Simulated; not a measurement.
Reactions of `CO[SiH](O)[SiH](O)O`.

Gas-phase electronic energies from the program, PBE0-D4/def2-TZVP geometries. CCSD(T)/CBS is the MP2 limit (def2-TZVPP, def2-QZVPP) plus CCSD(T) − MP2 in def2-TZVPP, frozen cores. This one scheme is used for every species, atoms too. Functionals use def2-TZVPP. Open shells (•) are unrestricted, without spin–orbit coupling. Spin–orbit coupling would lower the free atoms: a little for C, O, Si. Bonds to Ga are less sure, by a few kJ/mol each and by 10 to 20 or more in all where they break to atoms, as the def2 sets lack core-valence functions. Scalar relativity is left out up to krypton. One conformer a species, not always the lowest.

```tsv
reaction	ωB97X-V (kJ/mol)	ωB97M-V (kJ/mol)	MP2/CBS(def2) (kJ/mol)	PBE0-D4 (kJ/mol)	CCSD(T)/CBS(def2) (kJ/mol)
`CO[SiH](O)[SiH](O)O` → C• + 8 H• + 4 O• + 2 Si•	5761	5756	5904	5685	5775
`CO[SiH](O)[SiH](O)O` + `N[SiH3]` → `N[SiH](O)O` + `CO[SiH](O)[SiH3]`	-49	-51	-50	-51	-51
`CO[SiH](O)[SiH](O)O` → `O[SiH2]O` + `CO[Si]O`	111	88	107	116	101
`CO[SiH](O)[SiH](O)O` + H–F → `CO[SiH](O)F` + `O[SiH2]O`	-192	-199	-197	-176	-192
`CO[SiH](O)[SiH](O)O` + acetaldehyde → `CO[SiH](C)O` + `O=C[SiH](O)O`	-28	-39	-38	-21	-34
`CO[SiH](O)[SiH](O)O` + H₂ → `CO[SiH](O)[SiH2]O` + H₂O	85	87	90	80	84
`CO[SiH](O)[SiH](O)O` → `CO[SiH2]O[SiH](O)O`	-167	-175	-178	-154	-173
`CO[SiH](O)[SiH](O)O` → `C[SiH](O)O[SiH](O)O`	-271	-285	-295	-265	-283
`CO[SiH](O)[SiH](O)O` + `C[N](C)[GaH2]` → `CN(C)[SiH](O)O` + `CO[SiH](O)[GaH2]`	-45	-54	-41	-45	-42
`CO[SiH](O)[SiH](O)O` → `CO[Si](O)(O)O[SiH3]`	-170	-178	-178	-159	-175
```

Largest T1 diagnostic: 0.015, for `C[N](C)[GaH2]`.

Wall times of runs on species here (2 to 13 atoms): CCSD(T)/def2-QZVPP single point (5 runs), 0.15 to 49 s each on 2 to 4 threads, plus one NVIDIA H100 GPU for one of the runs; PBE0-D4/def2-TZVP vibrational analysis (13 runs), 0.15 s to 4.1 min each on 2 to 4 threads, plus one NVIDIA H100 GPU for one of the runs. They ran on various AMD EPYC and Arm Neoverse processors (where recorded). Some hosts and some GPUs were shared with other jobs. The program was a development build.
